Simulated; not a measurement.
Values are calculated unless marked as measured or tabulated.
Ts35+, 82 electrons, occupied as [Xe] 4f14 5d(3/2: 3, 5/2: 6) 5f(5/2: 5, 7/2: 0) (not the ground configuration). Code: a radial shooting solver on a logarithmic mesh with Libxc functionals. Model: Dirac Kohn-Sham, PBE, spin-unpolarised, spherical densities, finite nucleus; Fermi nuclear charge, rms radius 6.13 fm (estimated from 0.836 A^(1/3) + 0.57 fm).

Unscreened Slater integrals over Kohn-Sham orbitals (hartree). Large and small components are both included. Empty in this configuration: 5f7/2.

\begin{tabular}{lr}
integral & value \\ \hline
F0(5f5/2,5f5/2) & 1.6850 \\
F2(5f5/2,5f5/2) & 0.87265 \\
F4(5f5/2,5f5/2) & 0.59604 \\
F0(5f5/2,5d5/2) & 1.7117 \\
F2(5f5/2,5d5/2) & 0.88866 \\
F4(5f5/2,5d5/2) & 0.60870 \\
G1(5f5/2,5d5/2) & 1.0867 \\
G3(5f5/2,5d5/2) & 0.70461 \\
G5(5f5/2,5d5/2) & 0.51738 \\
F0(5f5/2,5d3/2) & 1.7412 \\
F2(5f5/2,5d3/2) & 0.90031 \\
G1(5f5/2,5d3/2) & 1.1150 \\
G3(5f5/2,5d3/2) & 0.71741 \\
F0(5f5/2,5p3/2) & 1.7600 \\
F2(5f5/2,5p3/2) & 0.91315 \\
G2(5f5/2,5p3/2) & 0.86285 \\
G4(5f5/2,5p3/2) & 0.60644 \\
F0(5f5/2,5f7/2) & 1.6722 \\
F2(5f5/2,5f7/2) & 0.86656 \\
F4(5f5/2,5f7/2) & 0.59190 \\
G2(5f5/2,5f7/2) & 0.86219 \\
G4(5f5/2,5f7/2) & 0.58937 \\
G6(5f5/2,5f7/2) & 0.44549 \\
F0(5d5/2,5d5/2) & 1.7436 \\
F2(5d5/2,5d5/2) & 0.91812 \\
F4(5d5/2,5d5/2) & 0.63591 \\
F0(5d5/2,5d3/2) & 1.7747 \\
F2(5d5/2,5d3/2) & 0.93122 \\
G2(5d5/2,5d3/2) & 0.92279 \\
G4(5d5/2,5d3/2) & 0.63963 \\
F0(5d5/2,5p3/2) & 1.7944 \\
F2(5d5/2,5p3/2) & 0.94594 \\
G1(5d5/2,5p3/2) & 1.1995 \\
G3(5d5/2,5p3/2) & 0.76600 \\
F0(5d5/2,5f7/2) & 1.6983 \\
F2(5d5/2,5f7/2) & 0.88196 \\
F4(5d5/2,5f7/2) & 0.60423 \\
G1(5d5/2,5f7/2) & 1.0856 \\
G3(5d5/2,5f7/2) & 0.70237 \\
G5(5d5/2,5f7/2) & 0.51541 \\
F0(5d3/2,5d3/2) & 1.8085 \\
F2(5d3/2,5d3/2) & 0.94974 \\
F0(5d3/2,5p3/2) & 1.8294 \\
F2(5d3/2,5p3/2) & 0.96664 \\
G1(5d3/2,5p3/2) & 1.2238 \\
G3(5d3/2,5p3/2) & 0.78427 \\
F0(5d3/2,5f7/2) & 1.7269 \\
F2(5d3/2,5f7/2) & 0.89174 \\
G3(5d3/2,5f7/2) & 0.70772 \\
G5(5d3/2,5f7/2) & 0.51820 \\
F0(5p3/2,5p3/2) & 1.8524 \\
F2(5p3/2,5p3/2) & 0.98881 \\
F0(5p3/2,5f7/2) & 1.7451 \\
F2(5p3/2,5f7/2) & 0.90351 \\
G2(5p3/2,5f7/2) & 0.85416 \\
G4(5p3/2,5f7/2) & 0.59956 \\
F0(5f7/2,5f7/2) & 1.6599 \\
F2(5f7/2,5f7/2) & 0.86125 \\
F4(5f7/2,5f7/2) & 0.58858 \\
F6(5f7/2,5f7/2) & 0.44492 \\
\end{tabular}

The calculation behind this took 0.2 s of wall time on one thread (processor not recorded).
